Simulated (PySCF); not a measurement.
A PySCF script (with the pyscf-properties extension) for the NMR shieldings of `C=NC[Si](C)(C)[GeH2][CH3]`, C5H15GeNSi, on a GFN2-xTB geometry:

```python
import basis_set_exchange as bse
import numpy as np
from pyscf import gto, dft
from pyscf.prop import nmr

atoms = """
C    -1.663079    1.988412   -1.101199
N    -1.449281    1.278704   -0.090444
C    -1.804265   -0.094656   -0.070887
Si   -0.112179   -0.990098    0.177734
C     0.657959   -1.260827   -1.547959
C    -0.371931   -2.673196    1.034257
Ge    1.051182    0.634735    1.430535
C     1.974904    1.999241    0.344892
H    -2.171859    1.630512   -2.003204
H    -1.343348    3.020046   -1.094020
H    -2.363055   -0.413502   -0.960683
H    -2.417141   -0.267148    0.814090
H     0.730831   -0.319685   -2.086241
H     0.072334   -1.945949   -2.154191
H     1.660175   -1.670891   -1.463662
H    -0.774105   -2.544339    2.034292
H     0.574112   -3.196832    1.125600
H    -1.052342   -3.311811    0.479374
H     2.135160    0.021188    2.305281
H     0.197397    1.347843    2.442442
H     1.254064    2.606595   -0.193114
H     2.574851    2.655033    0.970250
H     2.634863    1.533608   -0.383064
"""
names = dict.fromkeys(["C", "N", "Si", "Ge", "H"], "pcSseg-1")
basis = {el: gto.basis.parse(bse.get_basis(n, elements=[el], fmt="nwchem")) for el, n in names.items()}
mol = gto.M(atom=atoms, basis=basis, charge=0, verbose=0)
mf = dft.RKS(mol, xc="PBE0")
mf.grids.level = 2
mf.grids.alignment = dft.numint.BLKSIZE   # the property module wants whole blocks of grid points
mf.conv_tol = 1e-9
mf.kernel()

calc = nmr.RKS(mf)   # GIAO
C = mf.mo_coeff
Co = C[:, mf.mo_occ > 0]
resp = mf.gen_response(singlet=True, hermi=2)
def vind(x):   # induced exchange potential for any number of trial vectors
    d = np.einsum("pi,xij,qj->xpq", C, 2 * x.reshape(-1, C.shape[1], Co.shape[1]), Co, optimize=True)
    return np.einsum("xpq,pi,qj->xij", resp(d - d.transpose(0, 2, 1)), C, Co, optimize=True).ravel()
mo1, _ = nmr.rhf.solve_mo1(calc, with_cphf=vind)
sigma = calc.kernel(mo1)
for i, s in enumerate(sigma):   # ppm
    w = np.linalg.eigvalsh((s + s.T) / 2)
    print("%2d %-2s iso %8.1f  s11 %8.1f  s22 %8.1f  s33 %8.1f" % (i, mol.atom_pure_symbol(i), w.mean(), *w))
```

Question: What are the results?

Answer: 
```
 0 C  iso     35.3  s11    -64.0  s22     55.3  s33    114.6
 1 N  iso   -140.6  s11   -518.6  s22   -166.7  s33    263.7
 2 C  iso    127.5  s11    102.0  s22    116.3  s33    164.3
 3 Si iso    354.7  s11    347.1  s22    347.9  s33    369.2
 4 C  iso    192.5  s11    188.1  s22    190.7  s33    198.6
 5 C  iso    188.4  s11    183.6  s22    188.0  s33    193.6
 6 Ge iso   1591.0  s11   1533.5  s22   1555.7  s33   1683.8
 7 C  iso    193.2  s11    187.4  s22    194.8  s33    197.6
 8 H  iso     24.2  s11     20.6  s22     23.8  s33     28.2
 9 H  iso     24.7  s11     22.7  s22     23.3  s33     28.1
10 H  iso     28.7  s11     25.8  s22     27.4  s33     32.8
11 H  iso     27.8  s11     25.1  s22     26.5  s33     32.0
12 H  iso     31.6  s11     26.8  s22     30.3  s33     37.7
13 H  iso     31.7  s11     27.1  s22     28.4  s33     39.6
14 H  iso     31.7  s11     27.3  s22     29.1  s33     38.8
15 H  iso     31.4  s11     26.4  s22     29.4  s33     38.4
16 H  iso     31.5  s11     27.0  s22     29.0  s33     38.5
17 H  iso     31.4  s11     26.6  s22     28.6  s33     38.9
18 H  iso     28.3  s11     21.3  s22     23.4  s33     40.1
19 H  iso     27.9  s11     21.9  s22     22.7  s33     39.1
20 H  iso     31.6  s11     25.5  s22     30.1  s33     39.2
21 H  iso     31.3  s11     25.5  s22     27.8  s33     40.7
22 H  iso     31.7  s11     26.3  s22     29.8  s33     39.0
```

These numbers come from an equivalent density-fitted implementation of the same equations, which agrees with the script to about 0.01 ppm for H and up to a few tenths of a ppm for heavy atoms, so last digits may differ.

Relativistic effects, spin–orbit coupling among them, are left out; they matter for Ge and for the light atoms bonded to it.

Size and cost of the density-fitted run: 242 basis functions, 100 s wall time on 1 thread of an Arm Neoverse N1, shared host; peak memory 1.1 GiB.
